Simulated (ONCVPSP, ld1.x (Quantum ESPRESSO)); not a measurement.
## Hardness and transferability of assorted potentials

Generated with ld1.x 7.5 (TM, RRKJ, ultrasoft, PAW), atompaw 4.2 or ONCVPSP 4.0.1. The cutoff is in Ry: for ld1.x and atompaw files where the sum of valence levels is converged to 10 mRy in a Bessel basis, for ONCV files where the hardest occupied wave has 1 mHa per electron of residual kinetic energy. The error is the largest all-electron minus pseudo excitation energy over each file’s own four to seven test configurations (ionisations up to +4, promotions, holes and added fractions of an electron), all of which were solved. The labels leave out finer settings (local radius, basis sizes, second energies), which also bear on the numbers. Spin-polarised tests are not counted. The rows are a selection from randomly drawn settings: files with unsolved tests, undetermined cutoffs or missed reference levels are left out.

A true bound ghost makes a file unfit for plane-wave use even where its test errors are small: the radial tests pick states by their node count and pass the ghost by.

| element | potential | cutoff (Ry) | largest error (meV) | bound ghosts |
| --- | --- | --- | --- | --- |
| F | ONCV, PBE, scalar-relativistic, rc 0.75/1.70/1.45 (spd), local s, core correction yes, reference 2s2 2p5, qcut 10.5/7.9/6.4, projectors 0/2/2 | 102 | +2376 | none |
| Ar | ONCV, LDA (Perdew-Wang 92), scalar-relativistic, rc 0.75/0.80/0.85 (spd), local smoothed, core correction yes, reference 2s2 2p6 3s2 3p4, qcut 17.1/15.8/12.3, projectors 2/2/2 | 227 | +11 | none |
| Tc | ONCV, LDA (Perdew-Wang 92), scalar-relativistic, rc 2.85/1.95/1.35/3.10 (spdf), local smoothed, core correction yes, reference 4p6 4d5 5s2, qcut 2.6/9/7/3.5, projectors 3/2/1/2 | 44 | +66 | s, f |
| W | ONCV, PBEsol, scalar-relativistic, rc 1.50/1.90/1.50 (spd), local d, core correction yes, reference 5s2 5p6 5d4 6s1, qcut 8.1/7.7/8.1, projectors 2/2/0 | 50 | -7.5 | none |
| Fr | ONCV, PBEsol, fully relativistic, rc 2.80/3.20/3.58 (spd), local smoothed, core correction no, reference 6s2 6p6 6d0.5 7s0.5, qcut 3.9/4.4/2.1, projectors 2/3/1 | 11 | +0.6 | none |

Question: Fill in the row for Te: ONCV, PBEsol, scalar-relativistic, rc 1.95/2.20/1.55 (spd), local smoothed, core correction yes, reference 4d10 5s1.75 5p4.25, qcut 3.5/4.3/9.8, projectors 3/1/1.

Answer: cutoff 76 Ry, largest error +5.0 meV, bound ghosts: none.

Question: Fill in the row for V: ONCV, PBEsol, scalar-relativistic, rc 1.25/1.45/1.85 (spd), local smoothed, core correction yes, reference 3s2 3p6 3d3, qcut 9.1/10/9.8, projectors 2/3/2.

Answer: cutoff 63 Ry, largest error +81 meV, bound ghosts: none.

Question: Fill in the row for Mg: RRKJ, BP86, non-relativistic, rc 2.00/2.75/2.90 (spd), local s, core correction yes, reference 3s1 3p0.

Answer: cutoff 6 Ry, largest error -12 meV, bound ghosts: none.

Time and hardware: 8 timed runs behind this took 2.3 to 10 s of wall time each (median 5 s), on one thread (processor not recorded).
